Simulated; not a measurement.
Gas-phase electronic energies from the program, PBE0-D4/def2-TZVP geometries. CBS: MP2 limit from def2 TZ/QZ plus the TZ coupled-cluster correction, frozen cores. DFT in def2-TZVPP. Each species was taken in one conformer, which may not be the lowest.

Reaction (ligand exchange at the Al–C bond): `C=[C]([AlH2])SC` + `OC[SiH2][SiH3]` → `[AlH2][O]C[SiH2][SiH3]` + `C=CSC`

`C=[C]([AlH2])SC`:

Z-matrix (Å, degrees):
```
C
S 1 1.796
H 1 1.091 2 111.9
H 1 1.091 2 111.9 3 -123.6
H 1 1.091 2 105.9 3 118.2
C 2 1.745 1 103.5 3 61.9
Al 6 1.947 2 128.8 1 -0.0
C 6 1.345 2 118.8 1 180.0
H 7 1.586 6 124.1 2 -0.0
H 7 1.585 6 114.6 2 -180.0
H 8 1.089 6 123.3 2 -0.0
H 8 1.086 6 120.7 2 -180.0
```

`OC[SiH2][SiH3]`:

Cartesian coordinates in Å:
```
O 2.602 -0.719 0.001
C 1.396 -0.198 0.539
Si -0.080 -0.388 -0.641
Si -2.022 0.592 0.226
H 2.789 -0.266 -0.825
H 1.199 -0.761 1.455
H 1.509 0.853 0.841
H -0.316 -1.829 -0.930
H 0.280 0.281 -1.927
H -3.152 0.451 -0.732
H -1.800 2.041 0.485
H -2.404 -0.058 1.509
```

`[AlH2][O]C[SiH2][SiH3]`:

```xyz
14

Al   -1.684    2.629   -1.025
O    -0.248    1.741   -0.919
C     0.038    0.366   -0.888
Si    0.597   -0.152    0.850
Si    1.063   -2.446    0.953
H    -1.535    4.196   -0.959
H    -3.047    1.837   -1.189
H    -0.827   -0.245   -1.186
H     0.836    0.143   -1.607
H    -0.497    0.178    1.808
H     1.803    0.628    1.242
H     1.487   -2.835    2.325
H     2.155   -2.800    0.005
H    -0.143   -3.240    0.589
```

`C=CSC`:

Z-matrix (Å, degrees):
```
C
S 1 1.798
H 1 1.091 2 110.9
H 1 1.090 2 111.4 3 123.0
H 1 1.090 2 106.7 3 -118.1
C 2 1.743 1 100.4 3 -56.8
C 6 1.328 2 124.2 1 -158.2
H 6 1.087 2 115.0 1 25.2
H 7 1.083 6 120.4 2 -175.1
H 7 1.084 6 122.0 2 4.0
```

| level | ΔE (eV) |
| --- | --- |
| r2SCAN-D4 | -1.32 |
| MP2/def2-TZVPP | -1.33 |
| SCS-MP2/def2-TZVPP | -1.37 |
| MP2/CBS(def2) | -1.32 |

**Question.** What does CCSD(T)/CBS give? (An estimate is asked.)

**Answer.** The program gave: -1.31 eV. The listed levels differ from it by -0.01, -0.02, -0.06, -0.01 eV.

Largest T1 diagnostic among the species: 0.014.

In def2-TZVPP, CCSD(T) changes the Hartree–Fock value by +0.17 eV (the triples alone add +0.04 eV) and MP2 changes it by +0.16 eV. The D4 term adds +0.04 eV with B3LYP and +0.02 eV with PBE0; it sums over pairs of atoms, weighted by their polarisabilities, and B3LYP, whose exchange is more repulsive, gets the larger term.

B3LYP here is the variant with VWN-RPA as its local correlation; programs differ in this.

CCSD(T)/CBS has its own doubt, a few kJ/mol and more with outer-core shells, so smaller differences from it don't rank the levels.

Wall-clock times of runs on species here (10 to 14 atoms): PBE0-D4/def2-TZVPP single point (4 runs), 2.8 to 4.9 s each; r2SCAN-D4/def2-TZVPP single point (4 runs), 4.5 to 7 s each; PBE0-D4/def2-TZVP relaxation (4 runs), 29 to 77 s each; CCSD(T)/def2-TZVPP single point (4 runs), 75 s to 17 min each; PBE0-D4/def2-TZVP vibrational analysis (2 runs), 3 to 3.4 min each. They ran on 2 to 4 threads of Arm Neoverse V1 or Arm Neoverse V2 (where recorded). Some hosts were shared, so the times are rough. The program was a development build.
